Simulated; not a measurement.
All-electron atom: Hs XIV in [Rn] 5f9.

Calculated with a radial shooting solver on a logarithmic mesh with Libxc functionals: Dirac Kohn-Sham, BLYP, spin-unpolarised, spherical densities, point nucleus; open shells fill j = l - 1/2 first.

Energy parts (hartree):
| part | energy |
|---|---|
| total | -42914.8156 |
| kinetic | 59977.1779 |
| electron-nucleus | -116834.5660 |
| Hartree | 14588.6634 |
| exchange-correlation | -646.0909 |

Orbitals (lengths in bohr, moments of r in powers of bohr):
orbital  occ.  eigenvalue (hartree)   <1/r>       <r^4>  small-component weight
1s1/2       2             -6422.306   173.9   7.714e-08                1.90e-01
2s1/2       2             -1289.447   45.85   9.520e-06                4.63e-02
2p1/2       2             -1247.969   45.51   5.138e-06                4.65e-02
2p3/2       4             -922.0752   27.52  0.00001386                3.59e-02
3s1/2       2             -348.3826   16.13   0.0003421                1.62e-02
3p1/2       2             -329.9491   15.95   0.0002816                1.61e-02
3p3/2       4             -251.7634   11.16   0.0005761                1.30e-02
3d3/2       4             -225.3187   11.06   0.0003495                1.29e-02
3d5/2       6             -211.4228   10.30   0.0004207                1.22e-02
4s1/2       2             -103.8412   6.864    0.006486                6.24e-03
4p1/2       2             -95.25458   6.722    0.006364                6.12e-03
4p3/2       4             -73.27902   5.089     0.01182                4.92e-03
4d3/2       4             -60.57310   4.922     0.01136                4.69e-03
4d5/2       6             -56.90551   4.652     0.01323                4.44e-03
4f5/2       6             -40.20849   4.433     0.01117                4.09e-03
4f7/2       8             -39.14460   4.333     0.01199                3.99e-03
5s1/2       2             -32.50411   3.164     0.09544                2.32e-03
5p1/2       2             -28.80386   3.042      0.1062                2.21e-03
5p3/2       4             -22.59478   2.419      0.1932                1.74e-03
5d3/2       4             -17.34722   2.225      0.2558                1.52e-03
5d5/2       6             -16.42808   2.119      0.2972                1.43e-03
6s1/2       2             -11.90761   1.481       1.377                7.64e-04
6p1/2       2             -10.52224   1.388       1.723                6.90e-04
5f5/2       6             -10.22471   1.786      0.5664                1.06e-03
5f7/2       3             -10.02604   1.749      0.6070                1.03e-03
6p3/2       4              -8.93582   1.150       2.997                5.44e-04
6d3/2       0              -7.09449   1.008       4.944                4.37e-04
6d5/2       0              -6.88025  0.9716       5.584                4.16e-04
7s1/2       0              -6.07269  0.7908       14.17                3.00e-04

The highest occupied level is 6p3/2 at -243.16 eV. For comparison, the ionisation energy in NIST's Atomic Spectra Database is 285 eV (theoretical). In exact Kohn-Sham theory the highest level is minus the ionisation energy, but local and semilocal functionals leave it too shallow, through self-interaction and a potential that decays too fast; potentials with the right tail come closer. The density falls to 0.001 e/bohr^3 at r = 2.33 bohr.

Beside tabulated values, note that spin-unpolarised runs miss the spin-polarisation part of the exchange energy of open shells.

Cost: the run behind this took 0.31 s (wall time) on one thread (processor not recorded).
